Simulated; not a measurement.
The gradient vanishes at this geometry of SiGeH4.

```xyz
6

Si     0.0000     0.0000    -1.1056
Ge     0.0000     0.0000     1.0773
H      1.2646     0.0000    -1.8862
H     -1.2646     0.0000    -1.8862
H      1.2956     0.0000     1.9004
H     -1.2956     0.0000     1.9004
```
Charge 0, spin multiplicity 1.

**Question.** A frequency calculation with PBE-D3(BJ)/def2-TZVP, restricted follows. What does it show?

**Answer.** First-order saddle, 306i cm⁻¹. Modes (cm⁻¹): 306i, 327, 473, 473, 524, 548, 780, 883, 2120, 2145, 2198, 2232. The lowest imaginary mode moves mainly H4, H3, H6, H5. Stepping along it and relaxing lowers the energy by 1.99 kcal/mol: the network is kept, and the end is three-dimensional, 5 bonds (1 Ge with 3 neighbours, 1 Si with 3 neighbours), SMILES [SiH2]=[GeH2] (that point against this one: Ge–Si 2.23 against 2.18 Å; H–Ge–Si–H torsions 46/178° against 0/180°), and the point group is then Cs (minimum). The finite-difference Hessian keeps the D3 coordination weights fixed. Another start of this set ends 1.40 kcal/mol lower than the final point ([SiH3][GeH]; C1).
